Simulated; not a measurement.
Input file for CH6Cl2Si2 (`Cl[SiH2]C[SiH2]Cl`):

```yaml
crystal:
  periodic: [false, false, false]
  atoms:
    - {symbol: Cl, position_ang: [-2.994292, -1.373818, 0.496067]}
    - {symbol: Si, position_ang: [-1.355229, -0.663707, -0.525225]}
    - {symbol: C, position_ang: [-0.099587, -0.005109, 0.680142]}
    - {symbol: Si, position_ang: [1.461638, 0.656158, -0.087051]}
    - {symbol: Cl, position_ang: [2.726031, 1.338037, 1.386101]}
    - {symbol: H, position_ang: [-1.826141, 0.404417, -1.438400]}
    - {symbol: H, position_ang: [-0.797012, -1.789350, -1.311403]}
    - {symbol: H, position_ang: [-0.565554, 0.794100, 1.266459]}
    - {symbol: H, position_ang: [0.168748, -0.807946, 1.375289]}
    - {symbol: H, position_ang: [1.169951, 1.796224, -0.988091]}
    - {symbol: H, position_ang: [2.176947, -0.406008, -0.833188]}
basis:
  gaussian: {orbitals: def2-TZVPP}
correlation: {method: ccsd_t}
output: {orbitals: {seedname: orbitals}}
```

```sh
$ dft run in.yaml --threads 2 --pin off --events-out ev --progress --plain --max-ram 32768MiB --backend cuda --devices 0, --max-vram 18GiB
```

The program prints (abridged):

```
Functional definition: HF
1626 factors; integrals over basis functions are off by at most 8.7e-4 eV
mean field evaluation 1: about -41859.4081 eV, gradient 2.9e1 eV
mean field evaluation 2: about -41859.7052 eV, gradient 3.0e1 eV
mean field evaluation 4: about -41862.3482 eV, gradient 3.1e0 eV
mean field evaluation 8: about -41862.3930 eV, gradient 2.2e-1 eV
mean field -41862.39323124 eV, -1538.4145758989 hartree, gradient 3.4e-6 eV, S^2 0.000000; 0 other end points of the search recorded, 0 dependent functions left out
21 core orbitals not correlated: weight in the atoms' cores, before any rotation towards them, 1.000 or more for the frozen orbitals, at most 0.000 for the correlated occupied ones
reference -41862.39323124 eV, -1538.4145758989 hartree; 16, 16 occupied and 246, 246 virtual orbitals, 1626 factors
second order -21.72231332 eV of doubles, -0.00000000 eV of singles
cycle   1  -23.07132596 eV  change    -1.3e0 eV  update   9.4e-2
cycle   2  -23.64023050 eV  change   -5.7e-1 eV  update   2.7e-2
cycle   3  -23.71074736 eV  change   -7.1e-2 eV  update   1.0e-2
cycle   4  -23.70291997 eV  change    7.8e-3 eV  update   2.5e-3
cycle   5  -23.70184240 eV  change    1.1e-3 eV  update   8.9e-4
cycle   6  -23.70179114 eV  change    5.1e-5 eV  update   2.4e-4
cycle   7  -23.70173994 eV  change    5.1e-5 eV  update   7.5e-5
cycle   8  -23.70174613 eV  change   -6.2e-6 eV  update   2.2e-5
perturbative correction -0.95640753 eV, -0.0351473284 hartree
Total energy: -41887.05138491 eV, -1539.3207463321 hartree
```

It took 7 s on 2 threads of an AMD EPYC 7R13 on a shared host and a share of an NVIDIA H100 80 GB, with 1.1 GiB of host memory at the peak.

MP2 recovers 88.1 % of the CCSD(T) correlation energy and the triples give 3.9 %; T1 = 0.0094.
